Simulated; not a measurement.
AlFGeH4, SMILES `[F][GeH2][AlH2]`. Total charge 0; spin multiplicity 1.

```xyz
7

F     2.024    0.033   -0.986
Ge    0.923   -0.263    0.352
Al   -1.379    0.347   -0.387
H     1.139   -1.752    0.707
H     1.496    0.575    1.517
H    -2.569    0.169    0.647
H    -1.634    0.892   -1.851
```

Task: List the harmonic frequencies (cm⁻¹, unscaled) at PBE0-D4/def2-TZVP. (Estimate.)

Result: Computed: 74, 121, 313, 316, 413, 564, 666, 669, 747, 777, 867, 1921, 1945, 2108, 2115.

Task: Is this a minimum?

Result: Yes, all 15 modes are real.

Task: Give the ideal-gas thermochemistry at 298.15 K and 1 bar (rigid rotor, harmonic oscillator; point group Cs, symmetry number 1).

Result: Zero-point energy 81.4 kJ/mol; H(298) − E = 99.9 kJ/mol; entropy 329.6 J/(mol·K), of which translation 168.8, rotation 108.1, vibration 52.7; G(298) − E = 1.6 kJ/mol. Modes under 100 cm⁻¹ are hindered rotations or soft bends, so the harmonic entropy is rough.

Task: And at 400, 500, 600, 800 and 1000 K?

Result: 
```
T (K)  H − E (kJ/mol)  S (J/mol/K)  G − E (kJ/mol)
  400           109.8        357.9           -33.4
  500           120.5        381.8           -70.4
  600           132.0        402.8          -109.7
  800           156.9        438.6          -193.9
 1000           183.6        468.4          -284.7
```

Wall-clock times of runs on this molecule (7 atoms): PBE0-D4/def2-TZVP relaxation, 29 s; PBE0-D4/def2-TZVP vibrational analysis, 77 s. They ran on 2 threads of Arm Neoverse V1. The hosts were shared, and the program was a development build.
